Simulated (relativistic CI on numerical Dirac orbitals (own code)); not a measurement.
Method of calculation: Dirac-Coulomb-Breit CI, KLI orbitals optimised for each configuration, model QED (radiative potential, 1s self-energy scaled to tabulated hydrogen-like ionisation energies), unscaled Slater integrals (own radial code, finite nucleus).

Configuration list (outside the closed core [Ne]): 3s2 3p6 3d9, 3s2 3p5 3d10, 3s 3p6 3d10, 3s2 3p6 3d8 4s, 3s2 3p6 3d8 4p, 3s2 3p4 3d10 4s, 3s2 3p6 3d8 4d, 3s2 3p4 3d10 4p, 3s2 3p5 3d9 4s, 3s2 3p6 3d8 4f, 3s2 3p4 3d10 4d, 3s2 3p5 3d9 4p, 3s 3p5 3d10 4s, 3s2 3p6 3d7 4s2, 3s 3p5 3d10 4p, 3s2 3p5 3d9 4d, 3s2 3p6 3d7 4s 4p, 3s 3p6 3d9 4s, 3s 3p5 3d10 4d, 3s2 3p5 3d9 4f, 3s2 3p6 3d8 5s, 3s2 3p6 3d7 4p2, 3s2 3p6 3d7 4s 4d, 3p6 3d10 4s, 3s2 3p6 3d8 5p, 3s2 3p5 3d8 4s2, 3s 3p6 3d9 4p, 3s2 3p6 3d7 4p 4d, 3p6 3d10 4p, 3s2 3p6 3d8 5d, 3s2 3p6 3d8 5f, 3s2 3p5 3d8 4s 4p, 3s2 3p6 3d8 5g, 3s2 3p6 3d7 4d2, 3s 3p6 3d9 4d, 3p6 3d10 4d. Levels of other configurations are missing.

At this charge energies of transitions that change n are usually good to better than 1 %, and those within a shell (Δn = 0) to a few per cent.

Outline of the computed level scheme of Ra LXII. Lowest level of each configuration: 3s2 3p6 3d9 2D_5/2 at 0.00 eV; 3s2 3p5 3d10 2P°_3/2 at 640.63 eV; 3s 3p6 3d10 2S_1/2 at 1698.77 eV; 3s2 3p6 3d8 4s 4F_9/2 at 2482.85 eV; 3s2 3p6 3d8 4p 4D°_7/2 at 2614.19 eV.

Some strong electric-dipole decays among the lowest 45 levels: 3s2 3p6 3d8 4p 2D°_3/2 → 3s2 3p6 3d9 2D_3/2 (3.0e+13 s⁻¹); 3s2 3p6 3d8 4p 2P°_3/2 → 3s2 3p6 3d9 2D_5/2 (2.5e+13 s⁻¹); 3s2 3p5 3d10 2P°_1/2 → 3s2 3p6 3d9 2D_3/2 (2.1e+13 s⁻¹); 3s2 3p6 3d8 4p 2D°_5/2 → 3s2 3p6 3d9 2D_5/2 (2.0e+13 s⁻¹); 3s2 3p6 3d8 4p 2F°_7/2 → 3s2 3p6 3d9 2D_5/2 (2.0e+13 s⁻¹); 3s 3p6 3d10 2S_1/2 → 3s2 3p5 3d10 2P°_3/2 (1.9e+13 s⁻¹); 3s2 3p6 3d8 4p 2D°_5/2 → 3s2 3p6 3d9 2D_5/2 (1.8e+13 s⁻¹); 3s2 3p6 3d8 4p 4D°_3/2 → 3s2 3p6 3d9 2D_5/2 (1.7e+13 s⁻¹).

LS names give the leading component of a level, which can be under half, so a name can repeat, a term be missing and a line seem to break the LS rules.

The calculation behind this took 2.7 s on one thread (processor not recorded).
